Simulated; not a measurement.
Two structures of CH7ClOSi, closed shell, reached by relaxing down either side of one saddle point (PBE0-D4/def2-TZVP). Energies are electronic, without zero-point energy. Basis: def2-TZVPP and def2-QZVPP; cores frozen in the correlated methods. Extrapolation: Hartree–Fock as exp(−7.88 √X), correlation as X^−2.97. First:

Si1  (-0.442, -0.556, -0.815)
O2  (0.924, 0.383, -1.008)
H3  (-0.147, -1.948, -1.253)
H4  (-1.532, -0.023, -1.677)
C5  (-0.878, -0.473, 0.982)
H6  (1.626, 1.403, 0.296)
Cl7  (2.066, 2.119, 1.293)
H8  (1.298, 0.469, -1.886)
H9  (-1.076, 0.556, 1.288)
H10  (-0.064, -0.861, 1.599)
H11  (-1.773, -1.069, 1.180)
(Å)

Second:

```csv
atom,x (Å),y (Å),z (Å)
Si1,-0.7779,0.2795,-0.9436
O2,1.7370,0.7532,1.4365
H3,-1.7384,0.1196,-2.0630
H4,-1.0722,1.5377,-0.2182
C5,-0.7453,-1.1963,0.1734
H6,1.9783,0.7880,0.5049
Cl7,1.0817,0.5328,-1.8399
H8,1.7708,1.6634,1.7387
H9,-0.0261,-1.0321,0.9781
H10,-0.4717,-2.0979,-0.3782
H11,-1.7362,-1.3477,0.6114
```

(1) Which bonds change from the first to the second?

(2) Give the saddle point's structure and its height above each. (To be estimated.)

No T1 diagnostic of these runs exceeds 0.010.

Results:

(1) CH₆OSi ([CH3][SiH2][OH]) + HCl → CH₅ClSi ([CH3][SiH2][Cl]) + H₂O; bonds formed: Si1–Cl7, O2–H6; bonds broken: Si1–O2, H6–Cl7.

(2) The calculation gives: 25.86 kcal/mol above the first and 26.53 kcal/mol above the second (CCSD(T) at an estimated basis limit (MP2 extrapolated from triple and quadruple zeta, plus CCSD(T) − MP2 in triple zeta)).
Si1  (-0.348, 0.356, -0.565)
O2  (1.221, 0.675, 0.506)
H3  (-0.464, -0.376, -1.851)
H4  (-1.337, 1.411, -0.267)
C5  (-0.780, -1.045, 0.635)
H6  (1.777, 1.216, -0.115)
Cl7  (0.962, 1.906, -1.806)
H8  (1.674, -0.093, 0.874)
H9  (-0.819, -0.737, 1.684)
H10  (-0.110, -1.908, 0.549)
H11  (-1.776, -1.404, 0.358)
(Å)

Hydrogen chloride, the by-product of chloride precursors, can attack films and sites by steps of this kind.

Labels in which every atom is bracketed show which atoms are joined, not bond orders.

For scale, one of the runs: CCSD(T)/def2-TZVPP, 244 basis functions, launched by `dft run in.yaml --threads 4 --pin off --events-out ev --progress --plain --max-ram 9574MiB`. The run took 2.1 min on 4 CPU threads of an Arm Neoverse V1 (shared host), with 4.7 GiB of host memory at its peak.
